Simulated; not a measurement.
Results of a calculation; reference values are marked as such.
All-electron atom: Hs II in [Rn] 5f14 6d5 7s2 (the NIST ground configuration). Code: a radial shooting solver on a logarithmic mesh with Libxc functionals. Model: scalar-relativistic Kohn-Sham, PBEsol, spin-polarised, spherical densities, point nucleus; open shells are filled with parallel spins first (spin-orbit coupling, left out, can overturn this in heavy ions); hard spherical wall at 20 bohr.

Normalised radial functions P(r) = r R(r), r in bohr:

```
   r/bohr * 7s up, o 7s down, + 6d down (the largest magnitude, 0.778, reaches the edge; | marks zero, & curves that meet)
 0.001433                             + &
 0.001973                             + &
 0.002739                             + &
 0.003772                             + &
 0.005194                             + &
 0.007153                             +&
 0.009929                             &
  0.01367                            &|+
  0.01883                           & |+
  0.02614                          &  | +
    0.036                           & |   +
  0.04958                             &    +
  0.06827                             |   & +
  0.09477                             |   &+
   0.1305                            &|
   0.1797                     + &     |
   0.2495                      +    & |
   0.3436                             |  +   &
   0.4732                             |    o*      +
   0.6516                     *o      |       +
   0.9046                 & +         |
    1.246     +                       | &
    1.716  +                          |                  o*
    2.381         +                   |                        o*
     3.28                  +          |                 &
    4.516                        +    |      *o
     6.22                            +| &
    8.634                             &
    11.89                             &
```

7s up: eigenvalue -16.717 eV, 6 radial nodes at r = 0.0110, 0.0477, 0.124, 0.268, 0.549, 1.21 bohr, <r> = 2.55 bohr, 90 % of the charge inside 3.66 bohr. 7s down: eigenvalue -14.311 eV, 6 radial nodes at r = 0.0110, 0.0477, 0.124, 0.268, 0.548, 1.20 bohr, <r> = 2.66 bohr, 90 % of the charge inside 3.86 bohr. 6d down (empty): eigenvalue -12.293 eV, 3 radial nodes at r = 0.124, 0.320, 0.766 bohr, <r> = 1.99 bohr, 90 % of the charge inside 3.06 bohr.

Time and hardware: the run behind this needed 0.36 s (wall time) on one thread (processor not recorded).
